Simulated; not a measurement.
Reaction (substitution at a C–Ge bond): `C[C](=S)[GeH3]` + NH₃ → `CC(N)=S` + GeH₄

Isolated molecules relaxed with PBE0-D4/def2-TZVP; ΔE leaves out vibrations. CBS: MP2 limit from def2 TZ/QZ plus the TZ coupled-cluster correction, frozen cores. This one scheme is used for every species. Functionals use def2-TZVPP. B3LYP here is the variant with VWN-RPA as its local correlation; programs differ in this. For Ge outer-core shells are correlated without core-valence functions, which leaves a few kJ/mol of doubt a bond. Scalar relativity is left out up to krypton. One conformer a species, not always the lowest.

```tsv
level	ΔE (kJ/mol)	difference from CCSD(T)/CBS
PBE-D4	-49.5	-21.1
PBE0-D4	-51.1	-22.7
B3LYP-D4	-47.1	-18.7
ωB97X-V	-49.1	-20.7
ωB97M-V	-44.9	-16.5
B2PLYP	-43.4	-15.0
PBE	-52.2	-23.8
r2SCAN	-54.2	-25.8
PBE0	-53.7	-25.3
CCSD/def2-TZVPP	-32.4	-4.0
CCSD(T)/def2-TZVPP	-30.1	-1.7
MP2/def2-QZVPP	-28.1	0.3
SCS-MP2/def2-QZVPP	-28.9	-0.5
HF/CBS(def2)	-57.2	-28.8
MP2/CBS(def2)	-27.1	1.3
CCSD/CBS(def2)	-30.6	-2.2
CCSD(T)/CBS	-28.4	0
```

Largest T1 diagnostic among the species: 0.016.

The D4 term adds +4.5 kJ/mol with B3LYP and +2.6 kJ/mol with PBE0; it sums over pairs of atoms, weighted by their polarisabilities, and B3LYP, whose exchange is more repulsive, gets the larger term. In def2-TZVPP, CCSD(T) changes the Hartree–Fock value by +26.3 kJ/mol (the triples alone add +2.2 kJ/mol) and MP2 changes it by +27.6 kJ/mol.

CCSD(T)/CBS has its own doubt, a few kJ/mol and more with outer-core shells, so smaller differences from it don't rank the levels.

Wall times of runs on species here (4 to 10 atoms): PBE0-D4/def2-TZVPP single point (4 runs), 0.46 to 3.1 s each; B3LYP-D4/def2-TZVPP single point (4 runs), 0.83 to 4.6 s each; MP2/def2-QZVPP single point (2 runs), 18 to 24 s each; CCSD(T)/def2-TZVPP single point (4 runs), 1.6 s to 2.2 min each. They ran on 2 to 4 threads of AMD EPYC 7R13 or Arm Neoverse V2 (where recorded). Some hosts were shared, so the times are rough. The program was a development build.
